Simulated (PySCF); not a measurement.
Predicted microwave data (PBE0/def2-SVPD in PySCF (dipole) on a GFN2-xTB geometry, gas phase) for one isomer of C4H6ClFSi:

| Property | Result |
| --- | --- |
| Rotational constants | A = 2265, B = 1686, C = 1167 MHz |
| Dipole components | \|μa\| = 2.11 D, \|μb\| = 1.90 D, \|μc\| = 1.21 D |
| Inertial defect | -89.93 u·Å² |
| κ | -0.06 |

Problem. Which structure is it? (One computed conformer of each.)
A. `[CH2:1]=[C:2]1[SiH2:3][C@@H:4]([Cl:5])[C@H:6]1[F:7]` with C1–C2–Si3–C4 157°, C2–Si3–C4–Cl5 -100°, Si3–C4–C6–F7 -139°, C1–C2–C6–C4 -156°
B. `[F:1][CH2:2][C@:3]1([Cl:4])[CH:5]=[CH:6][SiH2:7]1` with F1–C2–C3–Cl4 -81°

Solution. A. It is C=C1[SiH2][C@@H](Cl)[C@H]1F, an asymmetric top, point group C1. The candidates at the same level (rigid rotor, commonest isotopes):

```json
{"SMILES": "C=C1[SiH2][C@@H](Cl)[C@H]1F", "A (MHz)": "2265", "B (MHz)": "1686", "C (MHz)": "1167", "μa (D)": "2.11", "μb (D)": "1.90", "μc (D)": "1.21", "Δ (u·Å²)": "-89.93", "point group": "C1", "rotor": "asymmetric top"}
{"SMILES": "FC[C@]1(Cl)C=C[SiH2]1", "A (MHz)": "2106", "B (MHz)": "1634", "C (MHz)": "1274", "μa (D)": "2.34", "μb (D)": "0.64", "μc (D)": "1.61", "Δ (u·Å²)": "-152.59", "point group": "C1", "rotor": "asymmetric top"}
```

`FC[C@]1(Cl)C=C[SiH2]1` has C 9 % too high. No structure here is proved a minimum.

Run times: of two timed runs behind this (TDDFT PBE0/def2-SVPD; inputs of 13 atoms), the shorter needed 63 s of wall time and the longer 64 s, on one thread of Arm Neoverse N1. The hosts were shared, so the times are rough.
